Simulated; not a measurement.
Candidate structures and what became of them. Al(Me)2(OSiOH3). Multiplicity 1 throughout.

Start A:

```xyz
17

Al     0.5064     0.8082     1.4563
C      2.1978     0.8082     0.3994
H      2.9050     0.0673     0.7889
H      2.7132     1.7694     0.3937
H      2.0065     0.5291    -0.6425
C     -0.3410     2.2761     0.3971
H     -1.2957     1.9492    -0.0283
H      0.2899     2.6247    -0.4236
H     -0.5489     3.1534     1.0147
O     -0.2056    -0.4251     0.5664
Si    -0.9228    -1.6155    -0.2806
O     -0.1613    -3.0059     0.0589
O     -0.8646    -1.2502    -1.8658
O     -2.4849    -1.7966     0.1251
H     -0.6885    -3.7236     0.3949
H     -0.0152    -1.0734    -2.2592
H     -3.0903    -1.0955    -0.0953
```
Charge 0, spin multiplicity 1.

The numbers are results of PBE0/def2-SVP, restricted as run, not measurements.

```
                                                  start  first stationary point              final structure  point group  ΔE (kcal/mol)
-  ----------------------------------------------------  ----------------------  ---------------------------  -----------  -------------
A  ligands placed rigidly round Al1: trigonal pyramidal       very flat minimum  same bonds, trigonal planar           C1            0.2
B                                       trigonal planar       very flat minimum  same bonds, trigonal planar           C1            0.2
C                                   T-shaped, trans C/O       very flat minimum  same bonds, trigonal planar           C1            0.0
D                     pyramidal, angles summing to 284°       very flat minimum  same bonds, trigonal planar           C1            0.0
E               reference geometry (rough xTB geometry)       very flat minimum  same bonds, trigonal planar           C1            0.2
```

ΔE is the electronic energy of the final structure above the lowest one found. Bonds are judged by distance (1.2 times the sum of covalent radii, 1.32 for bridging hydrogen, 1.5 where pieces are held stiffly; atoms across a flat four-ring of two O, N, S or halogen bridges, and doubly bridged s-block atoms, are not joined). An optimiser finds the nearest stationary point, so a lower structure may exist.
